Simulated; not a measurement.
Reactions of C2H8BSb, SMILES `BC[CH2][SbH2]`.

Calculated with an electronic-structure code (gas phase, PBE0-D4/def2-TZVP geometries, no zero-point term in ΔE). CBS: MP2 limit from def2 TZ/QZ plus the TZ coupled-cluster correction, frozen cores. This one scheme is used for every species. DFT in def2-TZVPP. Elements past krypton have def2 core potentials. For Ge, I, Sb outer-core shells are correlated without core-valence functions, which leaves a few kJ/mol of doubt a bond. Scalar relativity is left out up to krypton. Each species was taken in one conformer, which may not be the lowest.

```tsv
reaction	HF/CBS(def2) (kcal/mol)	B2PLYP (kcal/mol)	MP2/CBS(def2) (kcal/mol)	PBE-D4 (kcal/mol)
`BC[CH2][SbH2]` + HI → `BCCI` + stibine	-1.3	1.2	2.9	1.8
`BC[CH2][SbH2]` + `N=C(O)Cl` → `BOC(=N)Cl` + `C[CH2][SbH2]`	-27.9	-25.6	-24.0	-22.6
`BC[CH2][SbH2]` + CH₄ → `CC[CH2][SbH2]` + BH₃	8.4	12.3	12.3	14.5
`BC[CH2][SbH2]` + `C=C[SiH3]` → `B/C=C/[SiH3]` + `C[CH2][SbH2]`	-7.9	-6.5	-5.4	-5.7
`BC[CH2][SbH2]` + H₂S → `S[CH2][SbH2]` + `BC`	-1.1	0.4	1.1	1.0
`BC[CH2][SbH2]` + `[NH2][GeH3]` → `BC[NH][GeH3]` + `[CH3][SbH2]`	10.6	8.3	10.7	5.4
```

**Question.** Give the CCSD(T)/CBS values in the same order. (Estimate.)

**Answer.** Computed: 2.1, -24.9, 11.8, -5.6, 1.3, 9.6 kcal/mol.

Largest T1 diagnostic: 0.014, for `BOC(=N)Cl`.

Wall times of runs on species here (2 to 13 atoms): PBE-D4/def2-TZVPP single point (18 runs), 0.2 to 5.5 s each; PBE0-D4/def2-TZVP vibrational analysis (16 runs), 1.7 s to 3.9 min each. They ran on 2 to 4 threads of various Arm Neoverse and Intel Xeon processors (where recorded). Some hosts were shared, so the times are rough. The program was a development build.
